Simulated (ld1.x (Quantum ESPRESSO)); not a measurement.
# americium PAW: all-electron and pseudo phase curves

ld1.x (Quantum ESPRESSO) 7.5 input, shortened:

```
&input
   title='Am', zed=95., rel=2, dft='PBESOL', iswitch=3,
   config='[Rn] 5f7 6d0.5 7s1.5 7p0', rel_dist='average'
 /
 &inputp
   pseudotype=3, lpaw=.true., tm=.true., lloc=-1, rcloc=2.35,
   nlcc=.true., new_core_ps=.true.,
   which_augfun='BESSEL', rmatch_augfun=1.80
 /
8
6S  1  0   2.00   0.00  1.90  2.35  0.0
7S  2  0   1.50   0.00  1.90  2.35  0.0
6P  2  1   6.00   0.00  2.30  2.40  0.0
7P  3  1   0.00   0.00  2.30  2.40  0.0
6D  3  2   0.50   0.00  3.60  4.10  0.0
6D  3  2   0.00   0.35  3.60  4.10  0.0
5F  4  3   7.00   0.00  1.65  2.00  0.0
5F  4  3   0.00   0.90  1.65  2.00  0.0
 &test
   configts(1)='5f7 6s2 6p6 6d0.5 7s1.5 7p0'
 /
```

Open shells are filled in proportion to 2j + 1 (rel_dist='average').

The phase is arctan(r·u′/u) with u = r·R(r), unwrapped; energies in Ry, scanned from -6 to 5 Ry. A pole is an energy at which the radial function vanishes at the test radius. The pseudo phase is shifted by a multiple of π to meet the all-electron one at the reference energy, and phase errors are pseudo minus all-electron; the curves can meet again beyond the range given. Levels narrower than the energy grid can be missing from the lists of poles.

```
channel  radius (bohr)  reference energy (Ry)  poles, all-electron      poles, pseudo  unbroken range about the reference energy with phases within 0.05 rad  phase error 1 Ry above the reference energy (rad)
      s           4.44                  -0.28           0.21, 3.21         0.21, 3.22                                                        the whole range                                             +0.000
   p1/2           4.44                  -0.10           0.74, 3.90         0.74, 3.88                                                              below 2.1                                             -0.000
   p3/2           4.44                  -0.06    -1.47, 1.10, 4.50  -1.47, 1.10, 4.62                                                              below 2.5                                             +0.000
   d3/2           4.44                  -0.10           0.11, 2.29  -1.67, 0.10, 0.95                                                            -1.0 to 0.6                                             -2.080
   d5/2           4.44                  -0.07           0.18, 2.40   0.17, 0.69, 4.23                                                              below 0.6                                             -2.778
   f7/2           4.44                  -0.13    -0.11, 1.70, 4.48  -0.11, 1.70, 4.49                                                        the whole range                                             +0.000
```

The ghost test of this file was not conclusive.

Phases in the p1/2 channel:

| E (Ry) | all-electron | pseudo |
| --- | --- | --- |
| -6.00 | 1.476 | 1.476 |
| -5.74 | 1.474 | 1.474 |
| -5.48 | 1.472 | 1.472 |
| -5.22 | 1.469 | 1.469 |
| -4.96 | 1.466 | 1.466 |
| -4.70 | 1.464 | 1.463 |
| -4.44 | 1.460 | 1.460 |
| -4.18 | 1.456 | 1.456 |
| -3.92 | 1.452 | 1.452 |
| -3.66 | 1.448 | 1.448 |
| -3.40 | 1.443 | 1.443 |
| -3.14 | 1.437 | 1.437 |
| -2.88 | 1.430 | 1.430 |
| -2.62 | 1.421 | 1.421 |
| -2.36 | 1.407 | 1.407 |
| -2.10 | 1.408 | 1.408 |
| -1.84 | 1.392 | 1.392 |
| -1.58 | 1.374 | 1.374 |
| -1.32 | 1.350 | 1.350 |
| -1.06 | 1.316 | 1.316 |
| -0.80 | 1.261 | 1.261 |
| -0.54 | 1.155 | 1.155 |
| -0.28 | 0.859 | 0.859 |
| -0.02 | -0.405 | -0.405 |
| 0.24 | -1.269 | -1.269 |
| 0.50 | -1.480 | -1.481 |
| 0.76 | -1.578 | -1.578 |
| 1.02 | -1.646 | -1.646 |
| 1.28 | -1.713 | -1.714 |
| 1.54 | -1.806 | -1.808 |
| 1.80 | -1.996 | -2.004 |
| 2.06 | -2.713 | -2.762 |
| 2.32 | -4.079 | -4.105 |
| 2.58 | -4.433 | -4.441 |
| 2.84 | -4.553 | -4.558 |
| 3.10 | -4.616 | -4.619 |
| 3.36 | -4.656 | -4.658 |
| 3.62 | -4.686 | -4.688 |
| 3.88 | -4.710 | -4.712 |
| 4.14 | -4.733 | -4.734 |
| 4.40 | -4.755 | -4.757 |
| 4.66 | -4.779 | -4.781 |
| 4.92 | -4.809 | -4.811 |

The run behind this took 5.7 s on one thread (processor not recorded).
